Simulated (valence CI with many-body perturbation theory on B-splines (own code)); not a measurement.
# E1 transitions of Cf⁶⁵⁺

Computed by valence CI with perturbative core correlation (CI+MBPT): five valence electrons over a frozen Dirac-Fock core [Ar] 3d10, a basis of 11 s, 11 p, 10 d, 8 f, 5 g, 2 h functions for each j, with the one-electron correlation potential Σ1, the two-electron term Σ2, the three-electron term Σ3, Breit, model QED; selected CI, second order for the rest, scaled by the run's own slope (own B-spline code, finite nucleus).

No measured spectrum was set against this ion. As an estimate, large intervals hold to a few tenths of a per cent, small ones and those within an open d or f shell to about a per cent. Among the levels kept, up to 2100 cm⁻¹ of a level comes from second order outside the variational space, and about a tenth of that is noise between levels of different J, which matters for small intervals.

Lines 1 to 50 of 526 in falling wavelength, among levels below 1373.7 eV, chosen from the strongest by gf and those to the six lowest levels. Wavelengths and rates use the calculated energies. Electric multipoles are in the length gauge, E1 and E2 with the static RPA response of the core. Weak lines are less certain than strong ones. Lines between different terms over intervals too small for the method are left out, as are lines whose strength nearly cancels. Where a level lies close to another of its J and parity, the split of strength between their lines is uncertain. The highest levels of a list are the least certain.

Levels are named by their leading jj configuration (3d3/2^4 stands for four electrons in 3d with j = 3/2), which in mixed levels can hold well under half, so a name can repeat and another be missing. Letters in brackets count levels of one name in rising energy.

| λ vac (Å) | Upper | Lower | A (s⁻¹) | log gf | Branch % |
| --- | --- | --- | --- | --- | --- |
| 90.48 | (4s 4p1/2^2 4d3/2^2) J=5/2 | (4s^2 4p1/2 4d3/2^2) J=3/2 | 1.70e+10 | -0.90 | 8.2 |
| 88.33 | (4s 4p1/2 4p3/2^2 4d3/2) J=7/2 [a] | (4s^2 4p3/2^2 4d3/2) J=5/2 | 1.08e+10 | -1.00 | 0.4 |
| 85.72 | (4s 4p1/2^2 4p3/2 4d3/2) J=7/2 | (4s^2 4p1/2 4p3/2 4d3/2) J=5/2 [b] | 1.91e+10 | -0.77 | 15.1 |
| 84.69 | (4s 4p1/2^2 4d3/2 4d5/2) J=9/2 | (4s^2 4p1/2 4p3/2 4f5/2) J=7/2 [b] | 8.90e+09 | -1.02 | 2.6 |
| 84.05 | (4s 4p1/2^2 4d3/2 4d5/2) J=9/2 | (4s^2 4p1/2 4p3/2 4f5/2) J=7/2 [a] | 1.29e+10 | -0.86 | 3.8 |
| 82.50 | (4s 4p1/2 4p3/2^2 4d3/2) J=9/2 | (4s^2 4p3/2^2 4d3/2) J=7/2 | 2.65e+10 | -0.57 | 1.1 |
| 81.46 | (4s 4p1/2^2 4p3/2 4f5/2) J=7/2 | (4s^2 4p1/2 4p3/2 4f5/2) J=5/2 [c] | 1.29e+10 | -0.99 | 0.8 |
| 79.96 | (4s 4p1/2^2 4d3/2^2) J=1/2 | (4s^2 4p1/2 4d3/2^2) J=1/2 | 5.56e+10 | -0.97 | 23.8 |
| 79.37 | (4s 4p1/2^2 4p3/2 4d5/2) J=9/2 | (4s^2 4p1/2 4p3/2 4d5/2) J=9/2 | 2.14e+10 | -0.69 | 35.0 |
| 79.05 | (4s 4p1/2^2 4p3/2 4d5/2) J=7/2 [a] | (4s^2 4p1/2 4p3/2 4d5/2) J=7/2 [b] | 1.35e+10 | -1.00 | 1.0 |
| 79.01 | (4s 4p1/2^2 4p3/2 4f5/2) J=9/2 | (4s^2 4p1/2 4p3/2 4f7/2) J=7/2 [a] | 2.88e+10 | -0.57 | 1.7 |
| 78.64 | (4s 4p1/2 4p3/2^2 4d3/2) J=5/2 [c] | (4s^2 4p3/2^2 4d3/2) J=3/2 [b] | 1.68e+10 | -1.03 | 0.2 |
| 78.43 | (4s 4p1/2^2 4p3/2 4f7/2) J=11/2 | (4s^2 4p1/2 4p3/2 4f7/2) J=11/2 | 2.39e+10 | -0.58 | 4.2 |
| 77.86 | (4s 4p1/2^2 4p3/2 4d5/2) J=7/2 [a] | (4s^2 4p1/2 4p3/2 4d5/2) J=5/2 [b] | 1.89e+10 | -0.86 | 1.4 |
| 77.23 | (4s 4p1/2^2 4d5/2^2) J=9/2 | (4s^2 4p1/2 4d5/2^2) J=9/2 | 2.58e+10 | -0.64 | 1.1 |
| 77.21 | (4s 4p1/2^2 4p3/2^2) J=5/2 | (4s^2 4p1/2 4p3/2^2) J=5/2 | 2.41e+10 | -0.89 | 1.9 |
| 76.90 | (4s 4p1/2 4p3/2^2 4d5/2) J=11/2 | (4s^2 4p3/2^2 4d5/2) J=9/2 | 3.48e+10 | -0.43 | 2.5 |
| 76.64 | (4s 4p1/2^2 4p3/2 4f7/2) J=9/2 [a] | (4s^2 4p1/2 4p3/2 4f7/2) J=9/2 [b] | 1.99e+10 | -0.76 | 2.7 |
| 76.58 | (4s 4p1/2^2 4d5/2^2) J=9/2 | (4s^2 4p1/2 4d5/2^2) J=7/2 | 4.20e+10 | -0.43 | 1.8 |
| 76.12 | (4s 4p1/2^2 4p3/2 4f7/2) J=9/2 [a] | (4s^2 4p1/2 4p3/2 4f7/2) J=7/2 [c] | 2.41e+10 | -0.68 | 3.3 |
| 75.89 | (4s 4p1/2^2 4d3/2^2) J=3/2 | (4s^2 4p1/2 4d3/2^2) J=5/2 | 4.98e+10 | -0.76 | 25.7 |
| 75.71 | (4s 4p1/2^2 4p3/2 4f5/2) J=9/2 | (4s^2 4p1/2 4p3/2 4f5/2) J=9/2 | 2.77e+10 | -0.62 | 1.6 |
| 75.70 | (4s 4p1/2 4p3/2^2 4d5/2) J=9/2 [b] | (4s^2 4p3/2^2 4d5/2) J=7/2 | 3.51e+10 | -0.52 | 2.0 |
| 75.45 | (4s 4p1/2^2 4p3/2 4f7/2) J=11/2 | (4s^2 4p1/2 4p3/2 4f7/2) J=9/2 [a] | 4.37e+10 | -0.35 | 7.7 |
| 75.42 | (4s 4p1/2^2 4d3/2 4d5/2) J=7/2 [a] | (4s^2 4p1/2 4d3/2 4d5/2) J=5/2 | 1.73e+10 | -0.93 | 2.6 |
| 75.32 | (4s 4p1/2 4p3/2^2 4d3/2) J=7/2 [b] | (4s^2 4p3/2^2 4d3/2) J=5/2 | 1.60e+10 | -0.96 | 0.2 |
| 75.16 | (4s 4p1/2^2 4d5/2^2) J=5/2 | (4s^2 4p1/2 4d5/2^2) J=5/2 | 3.48e+10 | -0.75 | 1.6 |
| 75.05 | (4s 4p1/2^2 4p3/2 4d5/2) J=9/2 | (4s^2 4p1/2 4p3/2 4d5/2) J=7/2 [a] | 3.95e+10 | -0.48 | 64.7 |
| 74.79 | (4s 4p1/2^2 4p3/2 4f7/2) J=9/2 [a] | (4s^2 4p1/2 4p3/2 4f7/2) J=7/2 [b] | 1.49e+10 | -0.90 | 2.0 |
| 74.74 | (4s 4p1/2^2 4d5/2^2) J=5/2 | (4s^2 4p1/2 4d5/2^2) J=3/2 | 4.05e+10 | -0.69 | 1.8 |
| 74.67 | (4s 4p1/2^2 4p3/2 4d5/2) J=5/2 [a] | (4s^2 4p1/2 4p3/2 4d5/2) J=5/2 [a] | 3.04e+10 | -0.82 | 1.9 |
| 74.65 | (4s 4p1/2^2 4p3/2 4d3/2) J=5/2 [b] | (4s^2 4p1/2 4p3/2 4d3/2) J=5/2 [b] | 1.86e+10 | -1.03 | 0.3 |
| 74.39 | (4s 4p1/2^2 4p3/2 4f5/2) J=7/2 | (4s^2 4p1/2 4p3/2 4f5/2) J=7/2 [b] | 2.12e+10 | -0.85 | 1.4 |
| 74.32 | (4s 4p1/2^2 4p3/2 4d3/2) J=7/2 | (4s^2 4p1/2 4p3/2 4d3/2) J=7/2 | 3.09e+10 | -0.69 | 24.4 |
| 74.26 | (4s 4p1/2^2 4p3/2 4d3/2) J=5/2 [a] | (4s^2 4p1/2 4p3/2 4d3/2) J=5/2 [a] | 3.00e+10 | -0.83 | 24.3 |
| 74.25 | (4s 4p1/2^2 4d3/2 4d5/2) J=7/2 [a] | (4s^2 4p1/2 4d3/2 4d5/2) J=7/2 | 3.09e+10 | -0.69 | 4.7 |
| 74.24 | (4s 4p1/2^2 4d3/2 4d5/2) J=5/2 [a] | (4s^2 4p1/2 4d3/2 4d5/2) J=5/2 | 2.68e+10 | -0.88 | 3.2 |
| 74.16 | (4s 4p1/2^2 4p3/2 4f7/2) J=7/2 [b] | (4s^2 4p1/2 4p3/2 4f7/2) J=7/2 [b] | 2.40e+10 | -0.80 | 0.9 |
| 74.15 | (4s 4p1/2^2 4p3/2 4f7/2) J=3/2 | (4s^2 4p1/2 4p3/2 4f7/2) J=5/2 [b] | 5.15e+10 | -0.77 | 7.8 |
| 73.97 | (4s 4p1/2^2 4p3/2 4f5/2) J=7/2 | (4s^2 4p1/2 4p3/2 4f5/2) J=5/2 [a] | 2.08e+10 | -0.86 | 1.4 |
| 73.93 | (4s 4p1/2^2 4p3/2 4f7/2) J=7/2 [b] | (4s^2 4p1/2 4p3/2 4f7/2) J=5/2 [a] | 2.46e+10 | -0.79 | 0.9 |
| 73.80 | (4p1/2^2 4p3/2^3) J=3/2 | (4s 4p1/2 4p3/2^3) J=3/2 [b] | 3.05e+10 | -1.00 | 0.4 |
| 73.68 | (4s 4p1/2^2 4p3/2^2) J=5/2 | (4s^2 4p1/2 4p3/2^2) J=3/2 | 3.42e+10 | -0.78 | 2.6 |
| 73.55 | (4s 4p1/2 4p3/2^3) J=5/2 | (4s^2 4p3/2^3) J=3/2 | 3.90e+10 | -0.72 | 0.9 |
| 73.40 | (4s 4p1/2^2 4p3/2 4d5/2) J=5/2 [a] | (4s^2 4p1/2 4p3/2 4d5/2) J=3/2 [a] | 3.90e+10 | -0.72 | 2.5 |
| 73.37 | (4s 4p1/2^2 4d3/2 4d5/2) J=9/2 | (4s^2 4p1/2 4d3/2 4d5/2) J=9/2 | 3.30e+10 | -0.58 | 9.7 |
| 73.36 | (4s 4p1/2^2 4d5/2^2) J=1/2 | (4s^2 4p1/2 4d5/2^2) J=1/2 | 8.16e+10 | -0.88 | 3.9 |
| 73.28 | (4s 4p1/2^2 4p3/2 4d5/2) J=7/2 [b] | (4s^2 4p1/2 4p3/2 4d5/2) J=5/2 [b] | 1.79e+10 | -0.94 | 0.4 |
| 73.11 | (4s 4p1/2^2 4d3/2 4d5/2) J=5/2 [a] | (4s^2 4p1/2 4d3/2 4d5/2) J=7/2 | 2.34e+10 | -0.95 | 2.8 |
| 72.63 | (4s 4p1/2^2 4p3/2 4d5/2) J=1/2 | (4s^2 4p1/2 4p3/2 4d5/2) J=3/2 [b] | 6.43e+10 | -0.99 | 4.9 |

How does gf follow from A for the line at 74.16 Å?

gf = 1.4992 × (2J+1)_upper × A / σ², with σ = 1348379 cm⁻¹ and 2J+1 = 8: gf = 0.158.

Run time: a run of the calculation behind this needed 4.5 min of wall time on one thread of Arm Neoverse V2. The host was shared, so the time is rough.
